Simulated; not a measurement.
Eu, configuration [Xe] 4f7 6s2 (the NIST ground configuration). Method: scalar-relativistic Kohn-Sham, PBE, spin-polarised, spherical densities, finite nucleus; open shells are filled with parallel spins first (spin-orbit coupling, left out, can overturn this in heavy ions); Fermi nuclear charge, rms radius 5.1115 fm; computed with a radial shooting solver on a logarithmic mesh with Libxc functionals.

Normalised radial functions P(r) = r R(r), r in bohr:

r	5s down	5p down	6s down
0.004662	0.1212	0.0119	0.0340
0.007535	0.1478	0.0262	0.0415
0.01227	0.1486	0.0558	0.0417
0.01984	0.0877	0.1072	0.0246
0.03206	-0.0589	0.1743	-0.0165
0.05181	-0.2230	0.2024	-0.0626
0.0844	-0.1703	0.0726	-0.0476
0.1364	0.2071	-0.2117	0.0584
0.2204	0.2930	-0.2355	0.0812
0.3591	-0.3649	0.2797	-0.1040
0.5803	-0.3007	0.3308	-0.0735
0.9378	0.7496	-0.5012	0.2136
1.516	0.8940	-0.8845	0.0975
2.469	0.2864	-0.4511	-0.3643
3.99	0.0261	-0.0859	-0.5328
6.448	0.0004	-0.0045	-0.2856
10.5	0.0000	0.0000	-0.0517
16.98	0.0000	0.0000	-0.0022

5s down: eigenvalue -42.539 eV, 4 radial nodes at r = 0.0272, 0.108, 0.282, 0.671 bohr, <r> = 1.40 bohr, 90 % of the charge inside 2.02 bohr. 5p down: eigenvalue -22.226 eV, 3 radial nodes at r = 0.0965, 0.284, 0.720 bohr, <r> = 1.66 bohr, 90 % of the charge inside 2.45 bohr. 6s down: eigenvalue -3.458 eV, 5 radial nodes at r = 0.0272, 0.108, 0.281, 0.656, 1.69 bohr, <r> = 4.37 bohr, 90 % of the charge inside 6.48 bohr.

Run time: the calculation behind this took 0.33 s on one thread (processor not recorded).
